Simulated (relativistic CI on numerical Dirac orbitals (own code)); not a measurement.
Line list: Forbidden lines, Bk⁶⁰⁺

Method of calculation: Dirac-Coulomb-Breit CI, separate exchange-only KLI orbitals for each configuration, model QED (radiative potential, 1s self-energy scaled to tabulated hydrogen-like ionisation energies), unscaled Slater integrals (own radial code, finite nucleus).

Configuration list (outside the closed core [Ar] 3d10): 4s2.4p6.4d, 4s2.4p6.4f, 4s2.4p5.4d2, 4s2.4p5.4d.4f, 4s.4p6.4d2, 4s.4p6.4d.4f, 4s2.4p6.5s, 4s2.4p6.5p, 4p6.4d3, 4p5.4d4, 4p5.4d3.4f, 4s.4p6.4f2, 4s.4p5.4f3, 4p6.4f3. Double excitations out of closed p, d and f shells are left out; levels of such configurations are missing from the list, as are those of other unlisted configurations, and high levels can miss mixing partners.

```tsv
λ vac (Å)	Lower	Upper	Type	A (s⁻¹)	log gf
10.820	4s2.4p6.4d 2D_3/2 [1]	4s2.4p6.5s 2S_1/2 [179]	E2	1.02e+10	-3.45
11.628	4s2.4p6.4d 2D_5/2 [2]	4s2.4p6.5s 2S_1/2 [179]	E2	1.42e+10	-3.24
29.332	4s2.4p6.4f 2F°_7/2 [23]	4s2.4p5.4d2 2F°_5/2 [122]	M1	5.52e+07	-4.37
30.064	4s2.4p5.4d.4f 4I_15/2 [79]	4s2.4p5.4d.4f 2I_13/2 [168]	E2	2.11e+07	-4.40
30.064	4s2.4p5.4d.4f 4I_15/2 [79]	4s2.4p5.4d.4f 2I_13/2 [168]	M1	3.27e+08	-3.21
30.117	4s2.4p5.4d2 4D°_5/2 [8]	4s2.4p5.4d2 4P°_1/2 [99]	E2	2.97e+07	-5.09
30.285	4s2.4p5.4d2 4G°_11/2 [25]	4s2.4p5.4d2 2G°_9/2 [120]	E2	2.23e+07	-4.51
30.285	4s2.4p5.4d2 4G°_11/2 [25]	4s2.4p5.4d2 2G°_9/2 [120]	M1	3.42e+08	-3.33
30.339	4s2.4p5.4d2 2D°_5/2 [26]	4s2.4p5.4d2 2F°_5/2 [122]	E2	2.74e+07	-4.64
30.339	4s2.4p5.4d2 2D°_5/2 [26]	4s2.4p5.4d2 2F°_5/2 [122]	M1	1.06e+08	-4.06
30.448	4s2.4p5.4d.4f 4G_11/2 [81]	4s2.4p5.4d.4f 2I_13/2 [168]	M1	2.35e+07	-4.34
30.680	4s2.4p5.4d2 2H°_11/2 [13]	4s2.4p5.4d2 2H°_9/2 [101]	E2	2.16e+07	-4.52
30.680	4s2.4p5.4d2 2H°_11/2 [13]	4s2.4p5.4d2 2H°_9/2 [101]	M1	3.35e+08	-3.33
30.753	4s2.4p5.4d2 2G°_7/2 [14]	4s2.4p5.4d2 2H°_9/2 [101]	M1	2.13e+07	-4.52
30.798	4s2.4p5.4d2 4D°_3/2 [11]	4s2.4p5.4d2 4P°_1/2 [99]	M1	2.82e+07	-5.10
30.837	4s2.4p5.4d2 4F°_9/2 [27]	4s2.4p5.4d2 2G°_9/2 [120]	E2	3.10e+07	-4.36
30.837	4s2.4p5.4d2 4F°_9/2 [27]	4s2.4p5.4d2 2G°_9/2 [120]	M1	1.66e+08	-3.63
31.012	4s2.4p5.4d2 2F°_7/2 [28]	4s2.4p5.4d2 2F°_5/2 [122]	M1	3.17e+08	-3.56
31.176	4s2.4p5.4d2 2P°_3/2 [30]	4s2.4p5.4d2 2P°_1/2 [123]	M1	4.02e+08	-3.93
31.192	4s2.4p5.4d.4f 4G_11/2 [88]	4s2.4p5.4d.4f 2I_13/2 [168]	E2	2.01e+07	-4.39
31.192	4s2.4p5.4d.4f 4G_11/2 [88]	4s2.4p5.4d.4f 2I_13/2 [168]	M1	4.32e+07	-4.05
31.297	4s2.4p5.4d2 2S°_1/2 [15]	4s2.4p5.4d2 4P°_1/2 [99]	M1	1.11e+08	-4.49
31.315	4s2.4p5.4d2 2F°_7/2 [16]	4s2.4p5.4d2 2H°_9/2 [101]	E2	1.75e+07	-4.59
31.315	4s2.4p5.4d2 2F°_7/2 [16]	4s2.4p5.4d2 2H°_9/2 [101]	M1	3.30e+07	-4.31
31.381	4s2.4p5.4d.4f 4H_13/2 [90]	4s2.4p5.4d.4f 2I_13/2 [168]	E2	2.53e+07	-4.28
31.381	4s2.4p5.4d.4f 4H_13/2 [90]	4s2.4p5.4d.4f 2I_13/2 [168]	M1	1.62e+08	-3.48
31.620	4s2.4p5.4d2 2G°_9/2 [19]	4s2.4p5.4d2 2H°_9/2 [101]	E2	2.63e+07	-4.40
31.620	4s2.4p5.4d2 2G°_9/2 [19]	4s2.4p5.4d2 2H°_9/2 [101]	M1	1.55e+08	-3.63
31.645	4s2.4p5.4d2 4D°_5/2 [17]	4s2.4p5.4d2 4P°_1/2 [99]	E2	4.54e+07	-4.87
31.823	4s2.4p5.4d2 4S°_3/2 [18]	4s2.4p5.4d2 4P°_1/2 [99]	E2	1.67e+07	-5.29
31.823	4s2.4p5.4d2 4S°_3/2 [18]	4s2.4p5.4d2 4P°_1/2 [99]	M1	2.37e+08	-4.14
32.989	4s2.4p5.4d2 2F°_7/2 [31]	4s2.4p5.4d2 2G°_9/2 [120]	E2	1.91e+07	-4.51
32.989	4s2.4p5.4d2 2F°_7/2 [31]	4s2.4p5.4d2 2G°_9/2 [120]	M1	4.57e+07	-4.13
33.524	4s2.4p5.4d2 2D°_3/2 [21]	4s2.4p5.4d2 4P°_1/2 [99]	M1	3.05e+07	-4.99
33.750	4s2.4p5.4d2 2D°_5/2 [33]	4s2.4p5.4d2 2F°_5/2 [122]	M1	4.25e+07	-4.36
34.327	4s2.4p5.4d2 2P°_1/2 [22]	4s2.4p5.4d2 4P°_1/2 [99]	M1	1.24e+08	-4.36
143.37	4s2.4p5.4d2 4G°_9/2 [9]	4s2.4p5.4d2 4F°_9/2 [27]	M1	7.46e+05	-4.64
145.88	4s2.4p5.4d2 4F°_7/2 [10]	4s2.4p5.4d2 4F°_9/2 [27]	M1	2.04e+06	-4.19
155.70	4s2.4p6.4d 2D_3/2 [1]	4s2.4p6.4d 2D_5/2 [2]	M1	2.82e+06	-4.21
156.64	4s2.4p5.4d2 4G°_9/2 [9]	4s2.4p5.4d2 4G°_11/2 [25]	M1	3.60e+06	-3.80
157.47	4s2.4p5.4d2 2G°_7/2 [14]	4s2.4p5.4d2 4F°_9/2 [27]	M1	1.95e+06	-4.14
171.33	4s2.4p5.4d2 2H°_11/2 [13]	4s2.4p5.4d2 4G°_11/2 [25]	M1	1.22e+06	-4.19
171.64	4s2.4p5.4d2 2G°_7/2 [6]	4s2.4p5.4d2 4G°_9/2 [9]	M1	3.55e+06	-3.81
183.18	4s2.4p5.4d2 2G°_9/2 [19]	4s2.4p5.4d2 4F°_9/2 [27]	M1	7.56e+05	-4.42
198.97	4s2.4p5.4d.4f 4I_13/2 [52]	4s2.4p5.4d.4f 4I_15/2 [79]	M1	2.14e+06	-3.69
```

Terms are leading LS components. Brackets give the number of a level in order of energy, since labels repeat. The list gives strong lines, with weight on those to low levels, among the lowest 200 of 2140 levels, so that lines to higher ones, which can be the strongest, are missing. Levels whose partners in the same complex of configurations lie outside the list can be far off, and so can their lines. Rates are taken at the computed energies, electric ones in the length gauge.

At this charge energies of transitions that change n are usually good to better than 1 %, and those within a shell (Δn = 0) to a few per cent.

LS names give the leading component of a level, which can be under half, so a name can repeat, a term be missing and a line seem to break the LS rules.

The run behind this took 1.7 s on one thread of Arm Neoverse V1. The host was shared, so the time is rough.
